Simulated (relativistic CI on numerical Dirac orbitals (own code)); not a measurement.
**Sensitivity of the levels of Fm⁷⁶⁺ to α and to the nuclear radius**

Computed by Dirac-Coulomb-Breit CI, KLI orbitals optimised for each configuration, derivatives by finite differences, unscaled Slater integrals, QED left out (own radial code, finite nucleus).

Configuration list (outside the closed core [Ne]): 3s²3p⁶3d⁶, 3s²3p⁵3d⁷, 3s²3p⁴3d⁸, 3s3p⁶3d⁷, 3p⁶3d⁸, 3s3p⁵3d⁸, 3s²3p⁶3d⁵4s, 3s²3p⁶3d⁵4p. Levels of other configurations are missing.

With x = (α/α₀)² − 1 an excitation energy changes as ω = ω₀ + qx; K = 2q/ω₀ is the relative enhancement. Terms are leading LS components, so labels can repeat. The field-shift factor is F = δν/δ⟨r²⟩ for the transition from the lowest level.

Lowest level 3s²3p⁶3d⁶ ³F4.

```tsv
Level	ω₀ (cm⁻¹)	q (cm⁻¹)	K	F (GHz/fm²)
3s²3p⁶3d⁶ ³P2	106524	22750	0.427	-0.508
3s²3p⁶3d⁶ ³P0	359135	64070	0.357	12.2
3s²3p⁶3d⁶ ⁵D4	2262754	2.427e+06	2.14	284
3s²3p⁶3d⁶ ⁵D3	2267292	2.448e+06	2.16	283
3s²3p⁶3d⁶ ⁵D1	2332182	2.462e+06	2.11	285
3s²3p⁶3d⁶ ³H6	2337493	2.381e+06	2.04	285
3s²3p⁶3d⁶ ³G5	2346905	2.401e+06	2.05	284
3s²3p⁶3d⁶ ³F2	2448730	2.438e+06	1.99	283
3s²3p⁶3d⁶ ³D3	2465155	2.43e+06	1.97	286
3s²3p⁶3d⁶ ³P0	2566129	2.434e+06	1.9	287
3s²3p⁶3d⁶ ¹G4	2638082	2.436e+06	1.85	292
3s²3p⁶3d⁶ ³F3	2663748	2.446e+06	1.84	292
3s²3p⁶3d⁶ ³P1	2665389	2.475e+06	1.86	292
3s²3p⁶3d⁶ ¹D2	2670576	2.465e+06	1.85	292
3s²3p⁶3d⁶ ⁵D2	4588764	4.894e+06	2.13	566
3s²3p⁶3d⁶ ⁵D0	4618719	4.896e+06	2.12	571
3s²3p⁶3d⁶ ³H4	4638700	4.858e+06	2.09	568
3s²3p⁶3d⁶ ⁵D3	4679524	4.87e+06	2.08	568
3s²3p⁶3d⁶ ³H5	4684215	4.84e+06	2.07	570
3s²3p⁶3d⁶ ¹I6	4708448	4.812e+06	2.04	571
3s²3p⁶3d⁶ ³F3	4783545	4.87e+06	2.04	571
3s²3p⁶3d⁶ ³D1	4799811	4.876e+06	2.03	568
3s²3p⁶3d⁶ ¹G4	4809224	4.84e+06	2.01	570
```

At this charge energies of transitions that change n are usually good to better than 1 %, and those within a shell (Δn = 0) to a few per cent.
